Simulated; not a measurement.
The numbers below are computed, except where a source is named.
Correlation energies from several functionals, in hartree. Species: Yb+ [Xe] 4f14 6s1; Lr+ [Rn] 5f14 7s2. Code: a radial shooting solver on a logarithmic mesh with Libxc functionals. Model: non-relativistic Kohn-Sham, r2SCAN, spin-polarised, spherical densities, point nucleus; meta-GGA in the generalised Kohn-Sham scheme. Every spin shell is full or empty, so the densities are truly spherical. Functionals are evaluated on that one density, not self-consistently.

functional,Yb+,Lr+
PW92,-7.0718,-11.049
PZ,-7.0749,-11.064
Wigner,-3.7061,-5.5403
Chachiyo,-6.9909,-10.939
PBE,-4.1068,-6.6585
PBEsol,-4.6091,-7.4090
P86,-4.6234,-7.4539
PW91,-4.4137,-7.1206
OP (B88),-3.6268,-5.5958
TPSS,-4.1048,-6.6560
revTPSS,-4.1415,-6.7042
SCAN,-4.1674,-6.7278
r2SCAN,-4.1845,-6.7312
B95,-5.0923,-8.3360
Tao-Mo,-4.0089,-6.5401

Run times: of two timed runs behind this, the shorter took 1.2 s of wall time and the longer 1.4 s, on one thread (processor not recorded).
